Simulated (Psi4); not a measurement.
Input for Psi4:
```
memory 2 GB

molecule {
0 2
Br    0.00000000    0.00000000    0.00000000
}

set {
  basis def2-svp
  reference uks
}

energy('r2scan')
print_variables()
```

Q: What does this run give for the number of basis functions, total energy?

A: 
```yaml
number_of_basis_functions: 32
total_energy: -2573.7897 Eh
```

These values belong to the state on which the SCF converged, which isn't shown to be the lowest.
